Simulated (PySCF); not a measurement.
# A survey of 19F NMR shifts

[PySCF 2.14.0 with density-fitted response routines: GIAO PBE0/pcSseg-1 shieldings; GFN2-xTB structure; one conformer; averaged over atoms made equivalent by symmetry, fast rotation or ring inversion; relativity neglected; no solvent model]

Shieldings were converted by a linear fit to measured shifts: 19F (scatter 6.0 ppm rms, 7.0 ppm with the 5 outliers that the fit left out vs CFCl3, solution or neat liquid, with a term for F on sp3 carbon). Occasional misses reach two or three times the rms, and more in compound classes unlike the fitted ones.

**Question.** Give the 19F shifts of `C=C(CC(=O)F)C(=O)F`, `FC(F)Sc1ccccc1`.

**Answer.** 
```json
{"compound": "[CH2:1]=[C:2]([CH2:3][C:4](=[O:5])[F:6])[C:7](=[O:8])[F:9]", "environment": "F6: fluorine bonded to C", "δ (ppm)": "37.8"}
{"compound": "[CH2:1]=[C:2]([CH2:3][C:4](=[O:5])[F:6])[C:7](=[O:8])[F:9]", "environment": "F9: fluorine bonded to C", "δ (ppm)": "0.7"}
{"compound": "FC(F)Sc1ccccc1", "environment": "fluorine of a CF2 group (×2)", "δ (ppm)": "-94.5"}
```

**Question.** Match the shifts -94.8, -111.1, -123.1, -178.5 ppm to `CC/C=P\c1cccc(F)c1`, `CC1=C(C=O)OC1(F)F`, `F[C@@H]1C[C@@H]2CCCC[C@@H]21`, `OCC/C=C\F`.

**Answer.** -94.8: CC1=C(C=O)OC1(F)F (fluorine of a CF2 group); -111.1: CC/C=P\c1cccc(F)c1 (aryl fluorine); -123.1: OCC/C=C\F (vinylic fluorine); -178.5: F[C@@H]1C[C@@H]2CCCC[C@@H]21 (fluorine on an sp3 carbon).

Run times: 6 timed runs behind this (PBE0/pcSseg-1 NMR shielding; inputs of 13 to 22 atoms) needed 22 to 85 s of wall time each (median 54 s), on one thread of various Arm Neoverse processors (where recorded). Some hosts were shared with other jobs, which can slow a run.
